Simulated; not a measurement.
Values are calculated unless marked as measured or tabulated.
Correlation energies from several functionals, in hartree. Species: Mo [Kr] 4d5 5s1; Tl+ [Hg]; Og [Rn] 5f14 6d10 7s2 7p6. Code: a radial shooting solver on a logarithmic mesh with Libxc functionals. Model: non-relativistic Kohn-Sham, PBE, spin-polarised, spherical densities, point nucleus. Every spin shell is full or empty, so the densities are truly spherical. Functionals are evaluated on that one density, not self-consistently.

PW92: Mo -3.8153; Tl+ -8.3944; Og -12.886
VWN5: Mo -3.8329; Tl+ -8.4284; Og -12.934
PZ: Mo -3.8080; Tl+ -8.4015; Og -12.908
Wigner: Mo -2.0736; Tl+ -4.3375; Og -6.4050
Chachiyo: Mo -3.7593; Tl+ -8.3031; Og -12.761
PBEsol: Mo -2.3691; Tl+ -5.5322; Og -8.7232
LYP: Mo -2.0000; Tl+ -4.3726; Og -6.5808
P86: Mo -2.3625; Tl+ -5.5541; Og -8.7845
PW91: Mo -2.2553; Tl+ -5.3031; Og -8.3903
AM05: Mo -3.5428; Tl+ -7.9121; Og -12.236
OP (B88): Mo -1.9303; Tl+ -4.2870; Og -6.4979
TPSS: Mo -2.0780; Tl+ -4.9424; Og -7.8527
revTPSS: Mo -2.1056; Tl+ -4.9840; Og -7.9072
SCAN: Mo -2.0866; Tl+ -4.9791; Og -7.9069
r2SCAN: Mo -2.1040; Tl+ -4.9950; Og -7.9113

Cost: 3 timed runs behind this needed 0.3 to 0.56 s of wall time each, on one thread (processor not recorded).
